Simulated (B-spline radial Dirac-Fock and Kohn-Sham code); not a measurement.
Ionisation of each subshell: Es⁸⁰⁺

System: the Es⁸⁰⁺ ion in the configuration [Ar] 3d1; nuclear rms radius 5.8505 fm (A = 252).

Model: Dirac-Fock (average of configuration) total-energy differences with a finite nucleus, the Breit interaction including its frequency dependence, and self-energy and vacuum-polarisation corrections. Program: a radial finite-basis atomic code. Electron correlation is not included. Energies are counted from the vacuum level.

All terms are in eV, carry their sign (relaxation lowers the binding energy) and add up to the binding energy; ⟨r⟩ is the mean radius of the orbital in the initial state.

| subshell | −ε (Koopmans) | relaxation | Breit | QED | binding energy | ⟨r⟩ (bohr) |
| --- | --- | --- | --- | --- | --- | --- |
| K (1s) | 146700.3 | -46.29 | -623.63 | -334.43 | 145695.9 | 0.012 |
| L1 (2s) | 34016.5 | -11.03 | -80.28 | -59.29 | 33865.9 | 0.050 |
| L2 (2p1/2) | 33157.1 | -15.10 | -129.77 | -7.39 | 33004.8 | 0.040 |
| L3 (2p3/2) | 27520.7 | -10.42 | -62.59 | -8.72 | 27439.0 | 0.051 |
| M1 (3s) | 13257.6 | -1.45 | -19.50 | -15.55 | 13221.1 | 0.125 |
| M2 (3p1/2) | 12904.9 | -1.92 | -31.66 | -2.66 | 12868.6 | 0.116 |
| M3 (3p3/2) | 11407.9 | -1.29 | -15.21 | -2.98 | ? | 0.133 |
| M4,5 (3d) | 10843.6 | -1.70 | -9.12 | 0.16 | 10833.0 | 0.118 |

Q: Which binding energy belongs in the row of M3 (3p3/2)?

A: 11388.4 eV, the sum of the terms in that row (to rounding).

For the deepest level, K (1s), the Breit terms make up -0.428 % of the binding energy, QED -0.230 % and orbital relaxation -0.032 %.

Going to the tabulated ground configuration of the next ion removes an electron from M4,5 (3d), computed at 10833.0 eV. NIST lists 11010 ± 150 eV as the ionisation energy of this species (theoretical), +177.04 eV from the computed value. Where a p, d or f shell is open in either ion the computed value averages over both j values and all terms, while the table refers to the lowest levels; that difference holds spin-orbit splitting (largest in heavy or highly charged ions), term energies where several electrons share open shells, and correlation, and it can reach 10 % or more.
